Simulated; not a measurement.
The numbers below are computed, except where a source is named.
Task: Po2+, configuration [Hg] 6p2 (the NIST ground configuration). Level of theory: scalar-relativistic Kohn-Sham, Wu-Cohen GGA, spin-polarised, spherical densities, finite nucleus; open shells are filled with parallel spins first (spin-orbit coupling, left out, can overturn this in heavy ions); Fermi nuclear charge, rms radius 5.5628 fm (a radial shooting solver on a logarithmic mesh with Libxc functionals). Some entries of the table are withheld. Estimate them.

orbital  occ.  eigenvalue (eV)  <r> (bohr)  r(max) (bohr)
1s up       1        -93221.66     0.01554       0.009483
1s down     1        -93221.62     0.01554       0.009483
2s up       1        -16841.47     0.06540        0.05526
2s down     1        -16841.46     0.06540        0.05526
2p up       3        -14376.72     0.05967        0.04622
2p down     3        -14376.69     0.05967        0.04622
3s up       1        -4101.394      0.1688         0.1559
3s down     1        -4101.371      0.1688         0.1559
3p up       3        -3399.279      0.1711         0.1565
3p down     3        -3399.253      0.1711         0.1565
3d up       5        -2702.786      0.1551         0.1275
3d down     5        -2702.763      0.1551         0.1275
4s up       1        -967.7373      0.3702         0.3496
4s down     1        -967.6979      0.3702         0.3496
4p up       3        -737.6006      0.3954         0.3697
4p down     3        -737.5585      0.3954         0.3697
4d up       5        -477.3271      0.4143         0.3748
4d down     5        -477.2804      0.4143         0.3748
4f up       7        -191.6109      0.4290         0.3345
4f down     7        -191.5587      0.4290         0.3345
5s up       1        -190.1602      0.8092         0.7528
5s down     1        -190.0467      0.8091         0.7528
5p up       3              (1)      0.9206         0.8390
5p down     3              (2)      0.9199         0.8391
5d up       5         -51.5644       1.173            (3)
5d down     5         -51.2471       1.165            (4)
6s up       1         -34.6555       1.977            (5)
6s down     1         -33.2277       1.956            (6)
6p up       2         -21.9296       2.463          2.175
6p down     0         -20.1819       2.465          2.148

Result: 
(1) 5p up eigenvalue (eV): -124.5517
(2) 5p down eigenvalue (eV): -124.4259
(3) 5d up r(max) (bohr): 0.9974
(4) 5d down r(max) (bohr): 0.9963
(5) 6s up r(max) (bohr): 1.768
(6) 6s down r(max) (bohr): 1.749

Cost: the run behind this took 0.29 s of wall time on one thread (processor not recorded).
